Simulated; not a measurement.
The numbers below are computed, except where a source is named.
Species: the zirconium ion Zr4+. Configuration: [Kr] (the NIST ground configuration). Level of theory: scalar-relativistic Kohn-Sham, exchange-only r2SCAN, spin-polarised, spherical densities, finite nucleus; meta-GGA in the generalised Kohn-Sham scheme; Fermi nuclear charge, rms radius 4.2694 fm (a radial shooting solver on a logarithmic mesh with Libxc functionals).

Unscreened Slater integrals over Kohn-Sham orbitals (cm^-1). They are taken over the spin-up orbitals. Empty in this configuration: 4d.

integral,value
"F0(4p,4p)",149870
"F2(4p,4p)",79573
"F0(4p,4s)",156780
"G1(4p,4s)",106900
"F0(4p,3d)",193270
"F2(4p,3d)",44330
"G1(4p,3d)",14359
"G3(4p,3d)",13752
"F0(4p,3p)",192840
"F2(4p,3p)",44948
"G0(4p,3p)",11377
"G2(4p,3p)",13444
"F0(4p,4d)",130550
"F2(4p,4d)",65398
"G1(4p,4d)",81522
"G3(4p,4d)",50158
"F0(4s,4s)",164960
"F0(4s,3d)",209580
"G2(4s,3d)",17299
"F0(4s,3p)",209090
"G1(4s,3p)",15882
"F0(4s,4d)",134840
"G2(4s,4d)",58869
"F0(3d,3d)",442830
"F2(3d,3d)",216950
"F4(3d,3d)",137580
"F0(3d,3p)",433030
"F2(3d,3p)",209440
"G1(3d,3p)",247170
"G3(3d,3p)",156130
"F0(3d,4d)",157060
"F2(3d,4d)",28924
"F4(3d,4d)",12533
"G0(3d,4d)",9764.3
"G2(3d,4d)",10779
"G4(3d,4d)",8055.9
"F0(3p,3p)",429060
"F2(3p,3p)",216040
"F0(3p,4d)",156300
"F2(3p,4d)",28086
"G1(3p,4d)",6865.5
"G3(3p,4d)",6498.6
"F0(4d,4d)",117490
"F2(4d,4d)",60479
"F4(4d,4d)",40036

The calculation behind this took 0.22 s on one thread of Arm Neoverse N1. The host was shared with other jobs, which can slow a run.
